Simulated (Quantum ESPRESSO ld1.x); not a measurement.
Values are calculated unless marked as measured or tabulated.
Q: These are the eigenvalues of the occupied orbitals of an atom or ion with whole-number occupations (hartree). Level of theory: Dirac Kohn-Sham, revPBE, spin-unpolarised, spherical densities, point nucleus (ld1.x of Quantum ESPRESSO 7.5).

| orbital | eigenvalue |
|---|---|
| 1s1/2 | -3859.45 |
| 2s1/2 | -737.880 |
| 2p1/2 | -711.718 |
| 2p3/2 | -598.565 |
| 3s1/2 | -209.366 |
| 3p1/2 | -197.559 |
| 3p3/2 | -171.683 |
| 3d3/2 | -152.817 |
| 3d5/2 | -147.442 |
| 4s1/2 | -76.2473 |
| 4p1/2 | -70.9856 |
| 4p3/2 | -64.0395 |
| 4d3/2 | -55.6022 |
| 4d5/2 | -54.2644 |
| 4f5/2 | -43.3304 |
| 4f7/2 | -42.9714 |

Which element is it, and in what charge state? The configuration may be excited. Open shells, if any, are shared by 2j + 1.

A: Z = 88, radium, charge +31: Ra31+ in [Kr] 4d10 4f11. The list shows which subshells hold electrons but not how many an open one holds; the 1s level, -3859.5 hartree, gives Z - s = 87.9 by -(Z - s)^2/2, which with screening and relativity narrows Z to a few neighbours, and the depths of the outer levels then fix element, charge and occupations together.

The calculation behind this took 0.87 s on one thread (processor not recorded).
